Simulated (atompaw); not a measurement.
# Building the PAW (atompaw) potential for P (PBE, scalar-relativistic).

atompaw 4.2.0.5 input, output lines left out:

```
P 15
GGA-PBE scalarrelativistic loggrid 1500 logderivrange -3 5 201
3 3 0 0 0 0
3 1 3
0 0 0
c
c
v
c
v
2
1.40 1.10 1.15 1.00
y
-0.7
n
y
0.25
n
y
-0.2
y
2.4
n
custom polynom vanderbiltortho besselshape
bessel
1.40
1.40
0.65
1.40
1.40
1.40
```

All-electron outer shells of the reference configuration (PBE, scalar-relativistic, ld1.x):

```json
{"shell": "2s", "level (eV)": "-173.99", "outermost node (bohr)": "0.14", "outermost maximum (bohr)": "0.42"}
{"shell": "2p", "level (eV)": "-124.49", "outermost node (bohr)": "–", "outermost maximum (bohr)": "0.36"}
{"shell": "3s", "level (eV)": "-13.97", "outermost node (bohr)": "0.65", "outermost maximum (bohr)": "1.58"}
{"shell": "3p", "level (eV)": "-5.51", "outermost node (bohr)": "0.64", "outermost maximum (bohr)": "1.83"}
```

**Question.** Does the generator finish with these settings?

**Answer.** No. atompaw 4.2.0.5 stopped with "atompaw: The overlap operator has at least one negative eigenvalue!": the overlap operator built from these waves and projectors is not positive definite.

Cost: the atompaw run behind this lasted 1.1 s of wall time on one thread (processor not recorded).
